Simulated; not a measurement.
Isolated molecules relaxed with PBE0-D4/def2-TZVP; ΔE leaves out vibrations. CCSD(T)/CBS adds triple-zeta CCSD(T) − MP2 to the extrapolated MP2 energy (def2 sets, frozen cores). This one scheme is used for every species. DFT in def2-TZVPP. B3LYP here is the variant with VWN-RPA as its local correlation; programs differ in this. Each species was taken in one conformer, which may not be the lowest.

`N=CB(O)Cl` + `O=C/C=C\O` → `O[B-]1(Cl)OC=CC=[O+]1` + `C=N`  (ligand exchange at a B–C bond)

```tsv
level	ΔE (kcal/mol)	difference from CCSD(T)/CBS
LDA (SPW92)	-25.8	0.4
PBE-D4	-22.4	3.8
r2SCAN-D4	-26.1	0.1
B97M-V	-26.9	-0.7
BHLYP-D4	-28.7	-2.5
CAM-B3LYP-D4	-26.8	-0.6
PBE-QIDH	-27.3	-1.1
PBE	-20.9	5.3
PBE0	-24.3	1.9
B3LYP	-23.0	3.2
r2SCAN0	-27.6	-1.4
LC-ωPBE	-25.9	0.3
HF/def2-SVP	-29.6	-3.4
MP2/def2-SVP	-26.0	0.2
CCSD/def2-SVP	-26.2	0.0
HF/def2-QZVPP	-29.2	-3.0
CCSD(T)/CBS	-26.2	0
```

Largest T1 diagnostic among the species: 0.018.

From BLYP to BHLYP (50 % exact exchange), in def2-TZVPP and without D4, ΔE moves by −7.2 kcal/mol. The D4 term adds −2.3 kcal/mol with B3LYP and −1.3 kcal/mol with PBE0; it sums over pairs of atoms, weighted by their polarisabilities, and B3LYP, whose exchange is more repulsive, gets the larger term. Leaving LDA and LC-ωPBE aside and taking each functional with its dispersion term where it has one, the values spread over 6.3 kcal/mol, from BHLYP-D4 to PBE-D4. LDA lies −4.9 kcal/mol from PBE without D4.

CCSD(T)/CBS has its own doubt, a few kJ/mol and more with outer-core shells, so smaller differences from it don't rank the levels.

Wall times of runs on species here (5 to 12 atoms): PBE-D4/def2-TZVPP single point (4 runs), 1.2 to 2.3 s each; CAM-B3LYP-D4/def2-TZVPP single point (4 runs), 1.2 to 3.2 s each; MP2/def2-QZVPP single point (3 runs), 14 to 20 s each; PBE0-D4/def2-TZVP vibrational analysis (4 runs), 11 s to 2.8 min each. They ran on 2 to 8 threads of AMD EPYC 7B13 (where recorded). Some hosts were shared, and the program was a development build.
